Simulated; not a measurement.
Problem. Charge is removed step by step from the 2s1/2 level of Lv, starting from [Rn] 5f14 6d10 7s2 7p4. Code: a radial shooting solver on a logarithmic mesh with Libxc functionals. Model: Dirac Kohn-Sham, PBE, spin-unpolarised, spherical densities, point nucleus; open shells are shared between the two j in proportion to 2j + 1. At the starting occupation the eigenvalue is -44242 eV. Estimate the energy to remove one whole electron from this level, the eigenvalue at the end, and how far E(n) bends from a straight line.

Solution. Delta-SCF 44487 eV; final eigenvalue -44733 eV; the deviation from the straight line is -61.311 eV at 0.5 electron removed, the largest on the grid computed. Slater's transition state (half an electron removed) gives 44487 eV. Integrating minus the eigenvalue over the occupation (Janak's theorem) gives 44487 eV. The mean slope of the eigenvalue, de/dn, is 490 eV per electron.

Cost: 11 timed runs behind this needed 0.2 to 0.23 s of wall time each (median 0.22 s), on one thread (processor not recorded).
